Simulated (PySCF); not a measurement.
Isomers of C2H11OPSi2, mass 138.009 u with the commonest isotopes. Method: PBE0-D3(BJ)/def2-SVP geometry optimisation, gas phase (PySCF 2.14.0). One conformer each, none proved a minimum here; rigid rotors.

**Question.** Order these by out-of-plane moment Σ m c² = (Ia + Ib − Ic)/2, smallest first.
A. `[CH3:1][CH2:2][O:3][SiH2:4][SiH2:5][PH2:6]` with C1–C2–O3–Si4 180°, C2–O3–Si4–Si5 180°, O3–Si4–Si5–P6 179°, Si4–Si5–P6–H 47° and -47°
B. `[CH3:1][O:2][SiH2:3][PH:4][SiH2:5][CH3:6]` with C1–O2–Si3–P4 -57°, O2–Si3–P4–Si5 168°, Si3–P4–Si5–C6 44°
C. `[CH3:1][O:2][CH2:3][Si@@H:4]([SiH3:5])[PH2:6]` with C1–O2–C3–Si4 180°, O2–C3–Si4–Si5 46°, C3–Si4–P6–H 80° and 174°
D. `[CH3:1][CH2:2][O:3][SiH2:4][PH:5][SiH3:6]` with C1–C2–O3–Si4 -94°, C2–O3–Si4–P5 157°, O3–Si4–P5–Si6 -31°
E. `[CH3:1][O:2][C@@H:3]([SiH3:4])[SiH2:5][PH2:6]` with C1–O2–C3–Si4 88°, O2–C3–Si5–P6 50°, C3–Si5–P6–H -171° and -77°
F. `[CH3:1][CH2:2][O:3][Si@H:4]([SiH3:5])[PH2:6]` with C1–C2–O3–Si4 -169°, C2–O3–Si4–Si5 180°, O3–Si4–P6–H -178° and 87°

**Answer.** A (11.30 u·Å²), E (16.56 u·Å²), D (25.82 u·Å²), C (26.91 u·Å²), B (28.02 u·Å²), F (30.69 u·Å²).

**Question.** Order these by rotational constant A, smallest first.
A. `[CH3:1][CH2:2][O:3][SiH2:4][PH:5][SiH3:6]` with C1–C2–O3–Si4 -94°, C2–O3–Si4–P5 157°, O3–Si4–P5–Si6 -31°
B. `[CH3:1][O:2][C@@H:3]([SiH3:4])[SiH2:5][PH2:6]` with C1–O2–C3–Si4 88°, O2–C3–Si5–P6 50°, C3–Si5–P6–H -171° and -77°
C. `[CH3:1][O:2][CH2:3][Si@@H:4]([SiH3:5])[PH2:6]` with C1–O2–C3–Si4 180°, O2–C3–Si4–Si5 46°, C3–Si4–P6–H 80° and 174°
D. `[CH3:1][CH2:2][O:3][SiH2:4][SiH2:5][PH2:6]` with C1–C2–O3–Si4 180°, C2–O3–Si4–Si5 180°, O3–Si4–Si5–P6 179°, Si4–Si5–P6–H 47° and -47°
E. `[CH3:1][CH2:2][O:3][Si@H:4]([SiH3:5])[PH2:6]` with C1–C2–O3–Si4 -169°, C2–O3–Si4–Si5 180°, O3–Si4–P6–H -178° and 87°
F. `[CH3:1][O:2][SiH2:3][PH:4][SiH2:5][CH3:6]` with C1–O2–Si3–P4 -57°, O2–Si3–P4–Si5 168°, Si3–P4–Si5–C6 44°

**Answer.** E (1897 MHz), C (2116 MHz), A (2511 MHz), B (2575 MHz), F (3693 MHz), D (6928 MHz).

**Question.** Order these by dipole moment, largest first.
A. `[CH3:1][O:2][CH2:3][Si@@H:4]([SiH3:5])[PH2:6]` with C1–O2–C3–Si4 180°, O2–C3–Si4–Si5 46°, C3–Si4–P6–H 80° and 174°
B. `[CH3:1][CH2:2][O:3][Si@H:4]([SiH3:5])[PH2:6]` with C1–C2–O3–Si4 -169°, C2–O3–Si4–Si5 180°, O3–Si4–P6–H -178° and 87°
C. `[CH3:1][CH2:2][O:3][SiH2:4][SiH2:5][PH2:6]` with C1–C2–O3–Si4 180°, C2–O3–Si4–Si5 180°, O3–Si4–Si5–P6 179°, Si4–Si5–P6–H 47° and -47°
D. `[CH3:1][O:2][C@@H:3]([SiH3:4])[SiH2:5][PH2:6]` with C1–O2–C3–Si4 88°, O2–C3–Si5–P6 50°, C3–Si5–P6–H -171° and -77°

**Answer.** C (1.85 D), A (1.68 D), D (0.85 D), B (0.41 D).

| SMILES | point group | Ia (u·Å²) | Ib (u·Å²) | Ic (u·Å²) | κ | μa (D) | μb (D) | μc (D) |
| --- | --- | --- | --- | --- | --- | --- | --- | --- |
| CO[C@@H]([SiH3])[SiH2]P | C1 | 196.28 | 476.72 | 639.88 | -0.70 | 0.53 | 0.52 | 0.41 |
| CCO[Si@H]([SiH3])P | C1 | 266.39 | 459.82 | 664.82 | -0.40 | 0.27 | 0.09 | 0.29 |
| CCO[SiH2][SiH2]P | Cs | 72.95 | 898.74 | 949.10 | -0.99 | 1.52 | 1.05 | 0.01 |
| CCO[SiH2]P[SiH3] | C1 | 201.26 | 453.77 | 603.39 | -0.67 | 1.89 | 0.16 | 0.18 |
| COC[Si@@H]([SiH3])P | C1 | 238.87 | 489.99 | 675.05 | -0.59 | 0.96 | 1.35 | 0.26 |
| CO[SiH2]P[SiH2]C | C1 | 136.85 | 586.83 | 667.64 | -0.93 | 0.59 | 0.58 | 0.20 |

Timing: 6 timed runs behind this (PBE0-D3(BJ)/def2-SVP geometry optimisation; inputs of 17 atoms) needed 95 s to 4.4 min of wall time each (median 3.1 min), on one thread (processor not recorded).
